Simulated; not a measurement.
Th, configuration [Rn] 6d1.75 7s2 7p0.25 (fractional occupations, a model configuration).

All-electron calculation, scalar-relativistic Kohn-Sham, XLYP, spin-polarised, spherical densities, point nucleus; open shells are filled with parallel spins first (spin-orbit coupling, left out, can overturn this in heavy ions). Program: a radial shooting solver on a logarithmic mesh with Libxc functionals.

Energy parts (eV):
part                       energy
total                  -719744.48
kinetic                 840032.94
electron-nucleus      -1816007.40
Hartree                 268635.57
exchange-correlation    -12405.59

Orbitals (lengths in bohr, moments of r in powers of bohr; <r^-3> diverges for s and p1/2; r(max) is where P^2 peaks):
| orbital | occ. | eigenvalue (eV) | <r^2> | r(max) | <r^-3> | <1/r> |
|---|---|---|---|---|---|---|
| 1s down | 1 | -110079.9 | 0.0002779 | 0.008436 | - | 118.3 |
| 1s up | 1 | -110079.9 | 0.0002779 | 0.008436 | - | 118.3 |
| 2s up | 1 | -20412.74 | 0.004165 | 0.04990 | - | 27.85 |
| 2s down | 1 | -20412.72 | 0.004165 | 0.04990 | - | 27.85 |
| 2p up | 3 | -17073.12 | 0.003689 | 0.04243 | 43330 | 23.49 |
| 2p down | 3 | -17073.10 | 0.003689 | 0.04243 | 43330 | 23.49 |
| 3s up | 1 | -5116.112 | 0.02669 | 0.1411 | - | 10.28 |
| 3s down | 1 | -5116.101 | 0.02669 | 0.1411 | - | 10.28 |
| 3p up | 3 | -4184.233 | 0.02842 | 0.1434 | 10420 | 9.045 |
| 3p down | 3 | -4184.222 | 0.02842 | 0.1434 | 10420 | 9.045 |
| 3d up | 5 | -3350.832 | 0.02364 | 0.1171 | 1180 | 8.413 |
| 3d down | 5 | -3350.813 | 0.02364 | 0.1171 | 1180 | 8.413 |
| 4s up | 1 | -1286.344 | 0.1240 | 0.3147 | - | 4.475 |
| 4s down | 1 | -1286.322 | 0.1240 | 0.3147 | - | 4.475 |
| 4p up | 3 | -981.8454 | 0.1443 | 0.3355 | 2705 | 3.953 |
| 4p down | 3 | -981.8248 | 0.1443 | 0.3355 | 2705 | 3.953 |
| 4d up | 5 | -666.8832 | 0.1581 | 0.3390 | 277.6 | 3.570 |
| 4d down | 5 | -666.8586 | 0.1581 | 0.3390 | 277.6 | 3.570 |
| 4f up | 7 | -329.6582 | 0.1610 | 0.2962 | 61.16 | 3.221 |
| 4f down | 7 | -329.6315 | 0.1610 | 0.2962 | 61.16 | 3.221 |
| 5s up | 1 | -283.6301 | 0.5428 | 0.6593 | - | 1.997 |
| 5s down | 1 | -283.5525 | 0.5428 | 0.6593 | - | 1.997 |
| 5p up | 3 | -190.8598 | 0.6910 | 0.7325 | 619.6 | 1.725 |
| 5p down | 3 | -190.7878 | 0.6910 | 0.7325 | 619.5 | 1.725 |
| 5d up | 5 | -91.2006 | 0.9804 | 0.8342 | 50.97 | 1.420 |
| 5d down | 5 | -91.1332 | 0.9796 | 0.8343 | 50.98 | 1.420 |
| 6s up | 1 | -46.4207 | 2.630 | 1.411 | - | 0.8563 |
| 6s down | 1 | -46.1180 | 2.611 | 1.409 | - | 0.8600 |
| 6p up | 3 | -23.8952 | 3.970 | 1.679 | 102.6 | 0.6869 |
| 6p down | 3 | -23.3650 | 3.932 | 1.672 | 104.5 | 0.6914 |
| 7s up | 1 | -4.7830 | 17.93 | 3.460 | - | 0.3160 |
| 7s down | 1 | -4.2663 | 19.03 | 3.504 | - | 0.3070 |
| 6d up | 1.75 | -3.5992 | 11.11 | 2.421 | 4.055 | 0.4187 |
| 6d down | 0 | -2.9288 | 11.89 | 2.421 | 3.941 | 0.4114 |
| 7p up | 0.25 | -1.4471 | 40.77 | 4.845 | 8.014 | 0.2109 |
| 7p down | 0 | -1.2275 | 45.21 | 5.072 | 6.624 | 0.1985 |

The highest occupied level is 7p up at -1.447 eV. The configuration is held as typed, so some empty levels lie below it. Spin moment in Bohr magnetons: 2. Summed over all electrons, <r^2> = 116.0 bohr^2, which gives a Langevin (diamagnetic) susceptibility term of -91.9 x 10^-6 cm^3/mol. The density falls to 0.001 e/bohr^3 at r = 5.51 bohr.

Cost: the calculation behind this needed 0.47 s (wall time) on one thread (processor not recorded).
